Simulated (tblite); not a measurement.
Calculated harmonic vibrations of the isolated species, GFN2-xTB (tblite), most abundant isotopes, no scaling. This tight-binding method is rough: wavenumbers can miss measured ones by several per cent, in bad cases by 10 to 20. Modes of hydrogen on phosphorus and silicon can be 10 to 20 % off. One conformer each. Thermal functions are those of the rigid rotor and harmonic oscillator, without mixing of conformers.

Task: Order these by their heat capacity Cp at 298.15 K, highest first (J/(mol K)).
A. `N#Cc1nccc2ccccc12`
B. `N#CCC[P@H+]1C(F)=C1[SiH3]`
C. `O1[SiH2]C[C@@H](C)O[Si@@H]1P`
D. `C=C(C)C([SiH3])([SiH3])[SiH3]`
E. `C(F)(F)(CC[P@@](=O)(CC)O)F`

Result: D (208.7), E (205.6), B (188.3), C (183.6), A (156.8).

```csv
SMILES,atoms,mass (u),symmetry number,modes under 300 cm⁻¹,ZPE (kJ/mol),S translation (J/(mol K)),S rotation,S vibration,S,Cp
C=C(C)C([SiH3])([SiH3])[SiH3],21,146.04,1,10,390.4,171.0,123.3,151.7,446.0,208.7
CC[P@@](=O)(O)CCC(F)(F)F,21,190.04,1,11,399.9,174.3,128.7,177.5,480.4,205.6
N#CCC[P@H+]1C(F)=C1[SiH3],17,160.01,1,10,284.7,172.2,126.7,158.8,457.6,188.3
C[C@@H]1C[SiH2]O[Si@@H](P)O1,19,166.00,1,9,354.1,172.6,126.1,147.3,445.9,183.6
N#Cc1nccc2ccccc12,18,154.05,1,4,340.0,171.7,126.6,92.1,390.5,156.8
```

Entropies and Cp are for 298.15 K and 1 bar.

Timing: 5 timed runs behind this (GFN2-xTB harmonic vibrations; inputs of 17 to 21 atoms) needed 0.7 to 3 s of wall time each (median 1.6 s), on one thread of various Arm Neoverse and Intel Xeon processors. The hosts were shared with other jobs, which can slow a run.
